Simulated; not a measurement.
Geometry (Å), basis def2-TZVPD:
```xyz
3

Bi    -1.03861     0.00000     0.00000
I      0.81325     0.00000    -2.28330
I      0.81325     0.00000     2.28330
```

Output of a run of the program:

```
Functional definition: BHLYP
integrals: 0.12 GiB planned
1498 factors; their error is unknown
mean field: 0.99 GiB planned
mean field evaluation 1: about -22039.7331 eV, gradient 1.6e1 eV
mean field evaluation 2: about -22039.7071 eV, gradient 1.9e1 eV
mean field evaluation 4: about -22040.2472 eV, gradient 4.6e-1 eV
mean field evaluation 8: about -22041.4091 eV, gradient 1.9e0 eV
mean field evaluation 16: about -22041.4120 eV, gradient 1.2e-4 eV
mean field -22041.41200753 eV, -810.0069510710 hartree, gradient 2.7e-5 eV, S^2 0.000000; 0 other end points of the search recorded, 0 dependent functions left out
the calculation of the forces begins
reference -22041.41216669 eV, -810.0069569201 hartree; 37, 37 occupied and 137, 137 virtual orbitals, 1498 factors
Total energy: -22041.41216669 eV, -810.0069569201 hartree
Atom 0 at    -1.038611     0.000000    -0.000000 Å, force     0.167345     0.000000     0.000000 eV/Å
Atom 1 at     0.813252     0.000000    -2.283296 Å, force    -0.083672    -0.000000     0.090015 eV/Å
Atom 2 at     0.813252     0.000000     2.283296 Å, force    -0.083672    -0.000000    -0.090015 eV/Å
Dipole moment:    -0.514373    -0.000000     0.000000 e Å
```

Q: Write an input that produces this run.

A: This is not unique; one that fits is 
Input:
```yaml
crystal:
  periodic: [false, false, false]
  atoms:
    - {symbol: Bi, position_ang: [-1.03861121, 0.00000000, -0.00000000]}
    - {symbol: I, position_ang: [0.81325217, 0.00000000, -2.28329606]}
    - {symbol: I, position_ang: [0.81325217, 0.00000000, 2.28329606]}
basis:
  gaussian:
    orbitals: def2-TZVPD
hamiltonian:
  xc: {name: BHLYP}
total_charge: -1
output: {forces: true}
```
